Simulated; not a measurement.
Q: All-electron atom: Mt I in [Rn] 5f14 6d7.5 7s1.5 (fractional occupations, a model configuration). Calculated with a radial shooting solver on a logarithmic mesh with Libxc functionals: Dirac Kohn-Sham, PBEsol, spin-unpolarised, spherical densities, finite nucleus; open shells fill j = l - 1/2 first; Fermi nuclear charge, rms radius 6.02 fm (estimated from 0.836 A^(1/3) + 0.57 fm).

Spin-orbit splittings of the eigenvalues, e(l+1/2) - e(l-1/2), with zeta = 2 splitting/(2l+1) and mean radii in bohr:

shell  occ.  splitting (eV)  zeta (eV)  <r> j=l-1/2  <r> j=l+1/2
2p        6            9291       6194      0.03320      0.04605
3p        6            2232       1488       0.1039       0.1268
3d       10           394.7      157.9       0.1082       0.1145
4p        6           628.6      419.1       0.2364       0.2787
4d       10           104.5      41.80       0.2704       0.2818
4f       14           30.38      8.681       0.2615       0.2669
5p        6           175.9      117.3       0.4883       0.5731
5d       10           25.29      10.11       0.6109       0.6373
5f       14           4.914      1.404       0.7685       0.7882
6p        6           33.36      22.24        1.082        1.332
6d      7.5               ?          ?        1.915        2.112

Estimate the 6d splitting.

A: 2.137 eV (zeta = 0.8549 eV).

Time and hardware: the run behind this took 0.13 s on one thread (processor not recorded).
